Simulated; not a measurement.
Values are calculated unless marked as measured or tabulated.
The zinc ion Zn6+, 24 electrons, occupied as [Ne] 3s2 3p5 3d7 (not the ground configuration).

Code: a radial shooting solver on a logarithmic mesh with Libxc functionals. Model: scalar-relativistic Kohn-Sham, PBE, spin-polarised, spherical densities, finite nucleus; open shells are filled with parallel spins first; Fermi nuclear charge, rms radius 3.9283 fm.

Energy parts (eV):
total: -48473.593
kinetic: 49256.459
electron-nucleus: -113824.815
Hartree: 17935.638
exchange-correlation: -1840.876

Orbitals (lengths in bohr, moments of r in powers of bohr; <r^-3> diverges for s and p1/2; r(max) is where P^2 peaks):
[
 {"orbital": "1s up", "occ.": "1", "eigenvalue (eV)": "-9657.276", "<r^2>": "0.003405", "<r^4>": "0.00002983", "<r^-3>": "-", "r(max)": "0.03291"},
 {"orbital": "1s down", "occ.": "1", "eigenvalue (eV)": "-9656.628", "<r^2>": "0.003405", "<r^4>": "0.00002982", "<r^-3>": "-", "r(max)": "0.03291"},
 {"orbital": "2s up", "occ.": "1", "eigenvalue (eV)": "-1289.115", "<r^2>": "0.06036", "<r^4>": "0.006324", "<r^-3>": "-", "r(max)": "0.1892"},
 {"orbital": "2s down", "occ.": "1", "eigenvalue (eV)": "-1286.125", "<r^2>": "0.06017", "<r^4>": "0.006279", "<r^-3>": "-", "r(max)": "0.1891"},
 {"orbital": "2p up", "occ.": "3", "eigenvalue (eV)": "-1134.932", "<r^2>": "0.04819", "<r^4>": "0.004685", "<r^-3>": "794.9", "r(max)": "0.1521"},
 {"orbital": "2p down", "occ.": "3", "eigenvalue (eV)": "-1132.325", "<r^2>": "0.04802", "<r^4>": "0.004646", "<r^-3>": "796.7", "r(max)": "0.1520"},
 {"orbital": "3s up", "occ.": "1", "eigenvalue (eV)": "-251.9250", "<r^2>": "0.4944", "<r^4>": "0.3832", "<r^-3>": "-", "r(max)": "0.5798"},
 {"orbital": "3s down", "occ.": "1", "eigenvalue (eV)": "-245.4781", "<r^2>": "0.4999", "<r^4>": "0.3934", "<r^-3>": "-", "r(max)": "0.5810"},
 {"orbital": "3p up", "occ.": "3", "eigenvalue (eV)": "-205.0593", "<r^2>": "0.5277", "<r^4>": "0.4611", "<r^-3>": "114.8", "r(max)": "0.5795"},
 {"orbital": "3p down", "occ.": "2", "eigenvalue (eV)": "-198.7188", "<r^2>": "0.5362", "<r^4>": "0.4791", "<r^-3>": "112.8", "r(max)": "0.5813"},
 {"orbital": "3d up", "occ.": "5", "eigenvalue (eV)": "-128.5658", "<r^2>": "0.5913", "<r^4>": "0.6971", "<r^-3>": "13.13", "r(max)": "0.5286"},
 {"orbital": "3d down", "occ.": "2", "eigenvalue (eV)": "-122.4257", "<r^2>": "0.6150", "<r^4>": "0.7649", "<r^-3>": "12.85", "r(max)": "0.5325"}
]

The highest occupied level is 3d down at -122.43 eV. The electron density at the nucleus is 2.535e+04 e/bohr^3 (large components only). The density falls to 0.001 e/bohr^3 at r = 2.12 bohr. Spin moment in Bohr magnetons: 4. The spin density at the nucleus is -1.301 e/bohr^3 (1s -1.025, 2s -2.892, 3s 2.617). Summed over all electrons, <r^2> = 8.252 bohr^2, which gives a Langevin (diamagnetic) susceptibility term of -6.54 x 10^-6 cm^3/mol.

Time and hardware: the run behind this took 0.12 s on one thread (processor not recorded).
